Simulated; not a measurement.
## Ligand exchange: SiH3Cl + Sn(CH3)(SH) → SiH3(SH) + Sn(CH3)Cl

Species: SiH3Cl (chlorosilane) `[SiH3]Cl`, singlet; Sn(CH3)(SH), singlet; SiH3(SH) (sulfanylsilane), singlet; Sn(CH3)Cl, singlet. The partners trade Cl for SH: Si–Cl and Sn–SH bonds give way to Si–SH and Sn–Cl.

Shapes, held fixed at every level: PBE0-D4/def2-TZVP. Flexible molecules stand in one conformer, not always the lowest. Programs: an electronic-structure code. The zero-point and thermal change to 298 K, harmonic and unscaled (PBE0-D4/def2-TZVP), is -0.9 kJ/mol.

| level | kind | ΔH(298 K) (kJ/mol) | less CCSD(T)/def2-TZVPP | core time (sum over the molecules) |
| --- | --- | --- | --- | --- |
| HF/def2-TZVPP | Hartree–Fock | +1.5 | -6.9 | – |
| SPW92/def2-TZVPP | LDA | +8.9 | +0.5 | 8.9 s |
| B3LYP-D4/def2-TZVPP | global hybrid | +5.8 | -2.6 | 20 s |
| r2SCAN0-D4/def2-TZVPP | global hybrid | +6.0 | -2.4 | 25 s |
| B2PLYP/def2-TZVPP | double hybrid | +6.8 | -1.6 | 23 s |
| CCSD/def2-SVP | coupled cluster or CI | +7.1 | -1.3 | – |
| CCSD(T)/def2-TZVPP | coupled cluster or CI | +8.4 | 0.0 | 2.3 min |

The highest level, CCSD(T)/def2-TZVPP, gives ΔH(298 K) = +8.4 kJ/mol; the levels span +1.5 to +8.9. The column of differences is taken from that level and isn't an error. No measured value is set beside it here. For atoms past krypton def2 sets carry core potentials with scalar relativity. Outer-core shells of Sn are correlated, in sets that cover them unevenly. Core time is wall time times threads, on shared x86 and Arm servers, and rough.

Cost: 28 timed runs behind this (inputs of 5 to 7 atoms) took 0.45 to 50 s of wall time each (median 2.4 s), on 2 to 4 threads of Arm Neoverse V2 (where recorded). Among them: CCSD(T)/def2-SVP single point (4 runs), 0.45 to 1.8 s each; PBE0-D4/def2-TZVP vibrational analysis (4 runs), 13 to 50 s each. The times give a sense of scale, and aren't a controlled comparison. Some hosts were shared with other jobs. The program was a development build.
